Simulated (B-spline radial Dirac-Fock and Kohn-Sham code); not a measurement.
**How the binding energies of Hs⁸⁴⁺ add up**

System: the Hs⁸⁴⁺ ion, [Ar] 3d6 (predicted ground configuration); nuclear rms radius 5.9666 fm (A = 269).

Method: relaxed Dirac-Fock hole states (ΔSCF) with Breit and QED corrections and a finite nucleus. Computed with an atomic code on a B-spline grid. Electron correlation is not included. Energies are counted from the vacuum level.

All terms are in eV, carry their sign (relaxation lowers the binding energy) and add up to the binding energy; ⟨r⟩ is the mean radius of the orbital in the initial state.

| subshell | −ε (Koopmans) | relaxation | Gaunt | retardation | QED | binding energy | ⟨r⟩ (bohr) |
| --- | --- | --- | --- | --- | --- | --- | --- |
| 1s | 181691.5 | -61.16 | -943.07 | 90.21 | -461.78 | 180315.7 | 0.011 |
| 2s | 42051.7 | -18.25 | -127.93 | 10.62 | -86.85 | 41829.3 | 0.043 |
| 2p1/2 | 41063.5 | -23.98 | -208.41 | 14.49 | -16.05 | 40829.6 | 0.034 |
| 2p3/2 | 32139.7 | -16.12 | -116.08 | 30.11 | -13.45 | 32024.1 | 0.046 |
| 3s | 15791.9 | -2.75 | -31.83 | 3.24 | -21.43 | 15739.1 | 0.110 |
| 3p1/2 | 15362.7 | -3.61 | -49.47 | 3.30 | -4.86 | 15308.1 | 0.102 |
| 3p3/2 | 13045.5 | -2.21 | -27.99 | 7.89 | -4.59 | 13018.6 | 0.122 |
| 3d | 12232.5 | -3.00 | -17.62 | 2.90 | 0.12 | 12214.9 | 0.109 |

For the deepest level, K (1s), the Breit terms make up -0.473 % of the binding energy, QED -0.256 % and orbital relaxation -0.034 %.

Going to the tabulated ground configuration of the next ion removes an electron from M4,5 (3d), computed at 12214.9 eV. NIST lists 12040 ± 200 eV as the ionisation energy of this species (theoretical), -174.88 eV from the computed value, within the stated uncertainty.
